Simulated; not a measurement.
Reactions of C$_{3}$H$_{9}$B (`CB(C)C`).

Gas-phase electronic energies from the program, PBE0-D4/def2-TZVP geometries. CCSD(T)/CBS adds triple-zeta CCSD(T) − MP2 to the extrapolated MP2 energy (def2 sets, frozen cores). This one scheme is used for every species. DFT in def2-TZVPP. For Ge, Se outer-core shells are correlated without core-valence functions, which leaves a few kJ/mol of doubt a bond. Scalar relativity is left out up to krypton. One conformer a species, not always the lowest.

| reaction | CCSD/CBS(def2) (kcal/mol) | B2PLYP (kcal/mol) | ωB97M-V (kcal/mol) |
| --- | --- | --- | --- |
| `CB(C)C` + `BC` → `BCB(C)C` + CH₄ | -4.7 | -4.6 | -5.1 |
| `CB(C)C` + `F[Si](F)(F)S` → `CS[Si](F)(F)F` + `CBC` | 14.4 | 14.0 | 14.4 |
| `CB(C)C` + H₂Se → `CB(C)[SeH]` + CH₄ | -20.9 | -21.1 | -19.8 |
| `CB(C)C` + GeH₄ → `C[B](C)[GeH3]` + CH₄ | 1.4 | 2.1 | 2.7 |
| `CB(C)C` + `O[SiH2][SiH2]Cl` → `C[SiH](Cl)[SiH2]O` + `CBC` | 0.1 | 0.0 | -0.2 |
| `CB(C)C` + `BC(O)[SiH3]` → `BC([SiH3])OC` + `CBC` | 22.3 | 21.1 | 21.6 |
| `CB(C)C` + `OBCl` → `COBCl` + `CBC` | 24.7 | 23.6 | 24.7 |
| `CB(C)C` + SiH₄ → `CB(C)[SiH3]` + CH₄ | 5.3 | 5.4 | 5.8 |

(1) Give the CCSD(T)/CBS values in the same order. (An estimate is asked.)

Largest T1 diagnostic: 0.013, for `BC([SiH3])OC`.

## Answers

(1) The calculation gave: -5.3, 14.3, -21.6, 1.1, 0.0, 22.0, 25.0, 4.9 kcal/mol.

Wall times of runs on species here (3 to 15 atoms): PBE0-D4/def2-TZVPP single point (19 runs), 0.25 to 5 s each; PBE0-D4/def2-TZVP vibrational analysis (16 runs), 1.7 s to 3.1 min each. They ran on 2 to 4 threads of various AMD EPYC, Arm Neoverse and Intel Xeon processors (where recorded). Some hosts were shared, and the program was a development build.
